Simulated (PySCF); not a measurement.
## Ionisation energy of Cf⁶¹⁺ by level of theory

Cf⁶¹⁺ [Kr] 4d1 (2D) → Cf⁶²⁺ [Kr] (1S), as a difference of total energies. Calculation: PySCF 2.14, in an even-tempered Gaussian basis (17 s from 9.5 bohr⁻², ratio 2.5; 11 p from 12 bohr⁻², ratio 2.5; 8 d from 12 bohr⁻², ratio 2.5; 4 f from 50 bohr⁻², ratio 2.7; 3 g from 75 bohr⁻², ratio 2.7); no relativity, point nucleus. Correlated levels: outer shells: [Ar] 3d10 frozen; virtual orbitals above 40 to 60 times the deepest correlated orbital energy dropped. The calculations carry no spin-orbit coupling.

| method | ionisation energy (eV) |
| --- | --- |
| UHF | 3920.3 |
| LDA | 3924.2 |
| PBE | 3924.3 |
| PBE0 | 3923.7 |
| r2SCAN | 3922.8 |
| BHandHLYP | 3923.1 |
| BP86 | 3924.7 |
| MP2 (outer shells) | 3919.5 |
| SCS-MP2 (outer shells) | 3919.5 |

A first-order spin-orbit estimate (lowest level to lowest level, LS coupling) adds 42.600 eV.

The gap to the reference is mostly relativistic.

First order in ζ underestimates the shift of j = l − 1/2 levels at high Z.

For comparison: 3998 ± 12 eV (theoretical estimate listed by NIST; NIST Atomic Spectra Database, ionization energies).
